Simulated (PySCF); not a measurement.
Al(Cl)2(Me)(OH2) (CH₅AlCl₂O), SMILES O.[CH3][Al]([Cl])[Cl] (of its parts, which are bonded in the computed structure), neutral, multiplicity 1.

Geometry: PBE-D3(BJ)/def2-SVP. The structure was generated by enumeration; whether it is a known compound was not checked.

The numbers are results of PBE-D3(BJ)/def2-SVP (PySCF), not measurements.

Frequencies are harmonic and unscaled.

```json
[
 {"mode": "1", "ν (cm⁻¹)": "82", "IR (km/mol)": "0.0", "moving atoms (share of kinetic energy)": "H 98 %"},
 {"mode": "2", "ν (cm⁻¹)": "117", "IR (km/mol)": "0.0", "moving atoms (share of kinetic energy)": "O 47 %, Cl 26 %, H 19 %"},
 {"mode": "3", "ν (cm⁻¹)": "118", "IR (km/mol)": "5.8", "moving atoms (share of kinetic energy)": "Cl 45 %, O 27 %, C 15 %, H 13 %"},
 {"mode": "4", "ν (cm⁻¹)": "146", "IR (km/mol)": "1.2", "moving atoms (share of kinetic energy)": "C 34 %, H 29 %, Cl 27 %, Al 10 %"},
 {"mode": "5", "ν (cm⁻¹)": "165", "IR (km/mol)": "5.4", "moving atoms (share of kinetic energy)": "Cl 38 %, Al 22 %, H 14 %, O 13 %, C 13 %"},
 {"mode": "6", "ν (cm⁻¹)": "189", "IR (km/mol)": "57.9", "moving atoms (share of kinetic energy)": "Al 26 %, Cl 24 %, O 24 %, H 18 %, C 8 %"},
 {"mode": "7", "ν (cm⁻¹)": "301", "IR (km/mol)": "47.3", "moving atoms (share of kinetic energy)": "H 97 %"},
 {"mode": "8", "ν (cm⁻¹)": "397", "IR (km/mol)": "16.8", "moving atoms (share of kinetic energy)": "Cl 61 %, C 16 %, Al 15 %"},
 {"mode": "9", "ν (cm⁻¹)": "409", "IR (km/mol)": "28.0", "moving atoms (share of kinetic energy)": "O 52 %, Al 38 %"},
 {"mode": "10", "ν (cm⁻¹)": "487", "IR (km/mol)": "71.9", "moving atoms (share of kinetic energy)": "Al 43 %, Cl 40 %, H 13 %"},
 {"mode": "11", "ν (cm⁻¹)": "577", "IR (km/mol)": "289.9", "moving atoms (share of kinetic energy)": "H 71 %, O 15 %, C 11 %"},
 {"mode": "12", "ν (cm⁻¹)": "636", "IR (km/mol)": "5.4", "moving atoms (share of kinetic energy)": "H 83 %, C 12 %"},
 {"mode": "13", "ν (cm⁻¹)": "654", "IR (km/mol)": "80.7", "moving atoms (share of kinetic energy)": "H 67 %, C 22 %, Al 11 %"},
 {"mode": "14", "ν (cm⁻¹)": "697", "IR (km/mol)": "173.2", "moving atoms (share of kinetic energy)": "Al 41 %, H 30 %, C 25 %"},
 {"mode": "15", "ν (cm⁻¹)": "727", "IR (km/mol)": "145.8", "moving atoms (share of kinetic energy)": "H 67 %, Al 19 %, C 8 %"},
 {"mode": "16", "ν (cm⁻¹)": "1172", "IR (km/mol)": "22.2", "moving atoms (share of kinetic energy)": "H 78 %, C 21 %"},
 {"mode": "17", "ν (cm⁻¹)": "1375", "IR (km/mol)": "1.8", "moving atoms (share of kinetic energy)": "H 95 %"},
 {"mode": "18", "ν (cm⁻¹)": "1379", "IR (km/mol)": "0.8", "moving atoms (share of kinetic energy)": "H 96 %"},
 {"mode": "19", "ν (cm⁻¹)": "1556", "IR (km/mol)": "70.3", "moving atoms (share of kinetic energy)": "H 93 %"},
 {"mode": "20", "ν (cm⁻¹)": "2972", "IR (km/mol)": "1.9", "moving atoms (share of kinetic energy)": "H 97 %"},
 {"mode": "21", "ν (cm⁻¹)": "3069", "IR (km/mol)": "3.3", "moving atoms (share of kinetic energy)": "H 91 %, C 9 %"},
 {"mode": "22", "ν (cm⁻¹)": "3074", "IR (km/mol)": "4.8", "moving atoms (share of kinetic energy)": "H 91 %, C 9 %"},
 {"mode": "23", "ν (cm⁻¹)": "3552", "IR (km/mol)": "47.3", "moving atoms (share of kinetic energy)": "H 96 %"},
 {"mode": "24", "ν (cm⁻¹)": "3635", "IR (km/mol)": "168.4", "moving atoms (share of kinetic energy)": "H 93 %"}
]
```
